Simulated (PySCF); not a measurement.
C4H9S, doublet, geometry from GFN2-xTB. Base run: BLYP/def2-SVP (PySCF).

The PySCF input:
```python
from pyscf import gto, scf, dft

mol = gto.M(
    atom='''
C     1.333200    1.459849   -0.339416
C     1.647417    0.151499    0.129790
S     0.198080   -1.072484   -0.251593
C    -1.143056   -0.316574    0.721223
C    -1.957532    0.674418   -0.087709
H     1.378837    1.682785   -1.388916
H     0.874740    2.183806    0.308772
H     1.782298    0.066904    1.204750
H     2.447126   -0.343661   -0.415794
H    -0.691100    0.149308    1.596843
H    -1.762324   -1.153402    1.045267
H    -1.323932    1.483872   -0.444972
H    -2.753455    1.093739    0.525331
H    -2.401639    0.181243   -0.949131
''',
    basis='def2-svp',
    charge=0,
    spin=1,
    verbose=4,
)

mf = dft.UKS(mol)
mf.xc = 'blyp'
mf.kernel()
```

Each row names what was changed in the base input (with any setting that the change needs).

| change | ΔE vs base (mEh) | fitting functions | dipole (D) |
|---|---|---|---|
| base | 0.000 | - | 1.20 |
| auxbasis = cc-pvqz-jkfit | -0.060 | 1031 | 1.20 |
| auxbasis = def2-universal-jkfit | -0.112 | 590 | 1.20 |
| auxbasis = def2-tzvp-ri | -15.131 | 552 | 1.20 |
| auxbasis = cc-pvdz-jkfit | -0.291 | 599 | 1.20 |
| auxbasis = even-tempered beta=2.0 | -0.050 | 865 | 1.20 |
| auxbasis = def2-universal-jfit | -0.336 | 346 | 1.20 |
| auxbasis = autoaux | -0.115 | 821 | 1.20 |
| auxbasis = cc-pvtz-ri | -14.062 | 716 | 1.20 |
| auxbasis = default (with mf = mf.density_fit()) | -0.336 | 346 | 1.20 |

A fitting set is made for a task (jfit for Coulomb, jkfit for Coulomb and exchange, ri for correlation) and for a family of orbital bases.

Open shells are given as the SCF converged; they aren't shown to be the lowest states, and a large step between rows can be another state.
